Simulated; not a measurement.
Exchange energies: the exact (Fock) value of the Kohn-Sham orbitals and density-functional approximations, as 100 (|E| - |E exact|)/|E exact|, negative where the magnitude is too small. Species: Re2+ [Xe] 4f14 5d5; Ar [Ar]; Og [Rn] 5f14 6d10 7s2 7p6. Method: non-relativistic Kohn-Sham, exchange-only PBE, spin-polarised, spherical densities, point nucleus; computed with a radial shooting solver on a logarithmic mesh with Libxc functionals. Every spin shell is full or empty, so the densities are truly spherical. Functionals are evaluated on that one density, not self-consistently.

| functional | Re2+ | Ar | Og |
|---|---|---|---|
| exact (hartree) | -309.613 | -30.1159 | -645.688 |
| LDA | -3.83 | -7.60 | -3.22 |
| PBEsol | -1.76 | -3.36 | -1.57 |
| revPBE | -0.16 | -0.16 | -0.30 |
| RPBE | -0.13 | -0.03 | -0.27 |
| AM05 | -3.62 | -6.71 | -3.09 |
| SOGGA | -1.76 | -3.40 | -1.57 |
| B86b | +0.10 | +0.08 | -0.07 |
| EV93 | -0.40 | +0.98 | -0.63 |
| APBE | +0.35 | +0.57 | +0.14 |
| TPSS | -0.32 | +0.19 | -0.54 |
| revTPSS | -0.82 | -0.51 | -0.90 |
| r2SCAN | -0.10 | +0.04 | -0.30 |
| MVS | +0.14 | -0.16 | -0.02 |

Run times: 3 timed runs behind this took 0.09 to 0.25 s of wall time each, on one thread (processor not recorded).
